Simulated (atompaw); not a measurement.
Pseudopotential generation for promethium: PAW (atompaw), PBE, scalar-relativistic.

Input for atompaw 4.2.0.5:

```
Pm 61
GGA-PBE scalarrelativistic loggrid 2001 logderivrange -5 5 251
6 6 5 4 0 0
6 1 0
5 2 1
4 3 4
0 0 0
c
c
c
c
v
v
c
c
c
v
v
c
c
v
c
2
2.35 1.80 2.00 2.25
n
n
y
2.95
n
custom rrkj vanderbiltortho sinc
3 0.5 troulliermartins
1.80
2.10
2.00
2.35
2.25
2.35
PWSCFOUT
UPFDX 0.0125d0 UPFXMIN -7.d0 UPFZMESH 61.d0
END
```

Command:

```bash
atompaw < Pm.input > Pm.log
```

Resulting log (summary file):

```
[... start of the log left out ...]
   Valence                  :     -513.05249251684950

 PAW parameters:
       lmax =            2
         rc =    2.3646744154388086
        irc =         1479
   rc_shape =    1.8054164878371330
    rc_vloc =    2.0111996689564395
    rc_core =    2.2556023089163397
   Vloc: Norm-conserving Troullier-Martins with l= 3;e=   5.0000E-01
   Projector type: RRKJ pseudization + Vanderbilt ortho.
   Sinc^2 compensation charge shape zeroed at   1.8054E+00

 Number of basis functions     6
 No.   n  nodes  l      Energy         Cp coeff         Occ
  1    5    4    0   -0.3323077E+01 -0.2764379E+00  0.2000000E+01
  2    6    5    0   -0.2889695E+00 -0.9667601E+00  0.2000000E+01
  3    5    3    1   -0.1862852E+01 -0.1097556E+00  0.6000000E+01
  4    6    4    1   -0.9839732E-01  0.8842122E+01  0.0000000E+00
  5    5    2    2   -0.2085001E+00 -0.5261484E+01  0.1000000E+01
  6  999    3    2    0.2950000E+01 -0.4689563E+00  0.0000000E+00

 Eigenvalues of overlap operator (in the basis of projectors):
    1       -8.42304031E+03
    2       -3.86042138E+03
    3       -3.56890483E+00
    4        5.30863261E-01
    5        2.47867926E+00
    6        8.65997351E+00

The overlap operator has at least one negative eigenvalue!
It might be not positive definite...
Program is stopping.
This probably means that your projectors are too similar
or that your PAW basis is incomplete.
Advice: try to change your input parameters (f.i. : reference energies).
```

The run stopped because the overlap operator built from these waves and projectors is not positive definite.

The run took about 23 s on one core of a shared server CPU.
